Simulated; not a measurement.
Total energies of In(NCMe)H3 (C2H6InN) from the program at PBE0-D4/def2-TZVP, gas phase (1 Eh = 27.2114 eV = 2625.5 kJ/mol). The reference geometry is relaxed at PBE-D4/def2-SVP.

```csv
state,geometry,energy (Eh)
charge 0 singlet,reference,-324.54952
charge 1 doublet,reference,-324.20928
free In atom (doublet),–,-190.11398
free N atom (quartet),–,-54.54382
free C atom (triplet),–,-37.80537
free H atom (doublet),–,-0.50104
```

In the def2 sets In takes a core potential; there is no spin–orbit coupling.

Q: Work out the vertical ionisation energy to the doublet.

A: E(charge 1 doublet) − E(charge 0 singlet) = -324.20928 − (-324.54952) = 0.34024 Eh = 9.26 eV. For comparison, −ε of the highest occupied level is 7.12 eV at this level, 2.14 eV less.

Q: What is the binding energy per atom against free atoms?

A: Atoms: 1 × (-190.11398) + 1 × (-54.54382) + 2 × (-37.80537) + 6 × (-0.50104) = -323.27478 Eh. Binding: -323.27478 − (-324.54952) = 1.27474 Eh = 34.69 eV, or 3.47 eV for each of 10 atoms (no zero-point energy, no counterpoise term).

Run times: of two timed runs behind this (PBE0-D4/def2-TZVP single point; inputs of 10 atoms), the shorter took 2 s of wall time and the longer 9 s, on 4 threads of Arm Neoverse V1. The hosts were shared, so the times are rough. The program was a development build.
